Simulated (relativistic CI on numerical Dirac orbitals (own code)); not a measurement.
Method of calculation: Dirac-Coulomb-Breit CI, orbitals from a KLI potential per configuration, a model potential for QED, unscaled Slater integrals (own radial code, finite nucleus).

Configuration list (outside the closed core 1s2): 2s, 2p, 3s, 3p, 3d, 4s, 4p, 4d, 4f, 5s, 5p, 5d, 5f, 5g, 6s, 6p, 6d. Levels of other configurations are missing.

At this charge energies of transitions that change n are usually good to better than 1 %, and those within a shell (Δn = 0) to a few per cent.

Outline of the computed level scheme of Th LXXXVIII. Lowest level of each configuration: 2s 2S_1/2 at 0.0 eV; 2p 2P°_1/2 at 273.9 eV; 3s 2S_1/2 at 17781.6 eV; 3p 2P°_1/2 at 17852.9 eV; 3d 2D_3/2 at 18987.3 eV; 4s 2S_1/2 at 23809.2 eV; 4p 2P°_1/2 at 23837.4 eV; 4d 2D_3/2 at 24311.0 eV; 4f 2F°_5/2 at 24434.1 eV.

Some strong electric-dipole decays among the lowest 15 levels: 3d 2D_3/2 → 2p 2P°_1/2 (3.8e+15 s⁻¹); 3d 2D_5/2 → 2p 2P°_3/2 (3.8e+15 s⁻¹); 3p 2P°_1/2 → 2s 2S_1/2 (1.9e+15 s⁻¹); 4d 2D_3/2 → 2p 2P°_1/2 (1.4e+15 s⁻¹); 4d 2D_5/2 → 2p 2P°_3/2 (1.2e+15 s⁻¹); 3p 2P°_3/2 → 2s 2S_1/2 (1.0e+15 s⁻¹); 4f 2F°_7/2 → 3d 2D_5/2 (8.2e+14 s⁻¹); 4f 2F°_5/2 → 3d 2D_3/2 (8.1e+14 s⁻¹).

Cost: the run behind this took 1.3 s of wall time on one thread (processor not recorded).
